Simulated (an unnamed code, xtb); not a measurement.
## Relative energy of two isomers of C3H7BO3

We compare a, `COB1OCCO1`, a singlet, with b, `C=COB(O)OC`, a singlet. Both are isolated molecules in the gas phase, relaxed with B3LYP/def2-SVP; the shapes shown needn't be the lowest conformers.

a (Å):

```xyz
14

C    -2.0999   -2.3707   -2.1232
C     0.3101   -0.4662    0.8581
C    -0.7333   -0.6439    1.9993
B    -1.5371   -1.5276    0.0752
O    -2.3972   -2.1451   -0.7595
O    -0.2971   -1.0493   -0.2899
O    -1.8332   -1.3156    1.3988
H    -2.8879   -1.9187   -2.7477
H    -1.1267   -1.9427   -2.4110
H    -2.0852   -3.4550   -2.3228
H     1.2615   -0.9803    1.0752
H     0.5376    0.5945    0.6585
H    -0.3398   -1.2479    2.8344
H    -1.0687    0.3225    2.4123
```

b (Å):

```yaml
atoms:
  - { symbol: C, position_ang: [-1.5616, 2.3617, 2.6212] }
  - { symbol: C, position_ang: [-1.9165, 1.5970, 1.5873] }
  - { symbol: C, position_ang: [-3.0541, -0.8171, -1.6927] }
  - { symbol: B, position_ang: [-2.9181, -0.4255, 0.7114] }
  - { symbol: O, position_ang: [-2.5316, 0.3919, 1.7539] }
  - { symbol: O, position_ang: [-3.5249, -1.6102, 1.0083] }
  - { symbol: O, position_ang: [-2.6904, -0.0398, -0.5685] }
  - { symbol: H, position_ang: [-1.0715, 3.3198, 2.4442] }
  - { symbol: H, position_ang: [-1.7518, 2.0489, 3.6506] }
  - { symbol: H, position_ang: [-1.7387, 1.8843, 0.5457] }
  - { symbol: H, position_ang: [-3.6143, -1.7380, 1.9608] }
  - { symbol: H, position_ang: [-3.7350, -0.2350, -2.3350] }
  - { symbol: H, position_ang: [-2.1522, -1.0586, -2.2788] }
  - { symbol: H, position_ang: [-3.5520, -1.7542, -1.4005] }
```

Runs give these differences E(b) − E(a): GFN2-xTB +15.39 kcal/mol; HF/STO-3G +44.24 kcal/mol (at GFN2-xTB geometries); r2SCAN-D4/def2-SVP +3.72 kcal/mol (at GFN2-xTB geometries).

Q: Estimate E(b) − E(a) at the level CCSD(T)/def2-SVP + ΔMP2/def2-TZVPP.

A: Too close to call at this level: CCSD(T)/def2-SVP + ΔMP2/def2-TZVPP gives E(b) − E(a) = +1.79 kcal/mol.

Level by level:

| level | geometry | E(b) − E(a) (kcal/mol) | departure from the last row (kcal/mol) | job, with rough time for the two |
| --- | --- | --- | --- | --- |
| GFN2-xTB | GFN2-xTB | +15.39 | +13.61 | optimisation |
| HF/STO-3G | GFN2-xTB | +44.24 | +42.46 | single point, 0.26 s |
| r2SCAN-D4/def2-SVP | GFN2-xTB | +3.72 | +1.93 | single point, 2.8 s |
| B3LYP/def2-SVP | B3LYP/def2-SVP | +1.72 | −0.07 | optimisation, 22 s |
| HF/def2-SVP | B3LYP/def2-SVP | +1.80 | +0.01 | part of the CCSD(T) run |
| MP2/def2-SVP | B3LYP/def2-SVP | +2.51 | +0.72 | part of the CCSD(T) run |
| CCSD(T)/def2-SVP | B3LYP/def2-SVP | +2.33 | +0.54 | single point |
| CCSD(T)/def2-SVP + ΔMP2/def2-TZVPP | B3LYP/def2-SVP | +1.79 |  | single point, 56 s |

As drawn, b has 1 C=C, 1 O–H in place of 1 C–O, 1 C–C, 1 C–H. Structure a has a 5-membered ring, b no ring.

The largest departure from CCSD(T)/def2-SVP + ΔMP2/def2-TZVPP is that of HF/STO-3G, 42.46 kcal/mol. The last row adds to CCSD(T) the change of the MP2 difference between the two basis sets, here −0.54 kcal/mol.

With thermal terms from frequencies at re-optimised GFN2-xTB minima (ideal gas, soft modes damped towards free rotors, one conformer each, 298.15 K, 1 atm): the zero-point term adds −2.03 kcal/mol; ΔH is +0.59 and ΔG −1.22 kcal/mol.

The correlated steps freeze 7 core orbitals. Programs: unnamed code, xtb 6.7.1; the last row on 4 threads of Arm Neoverse V2 on a shared host.
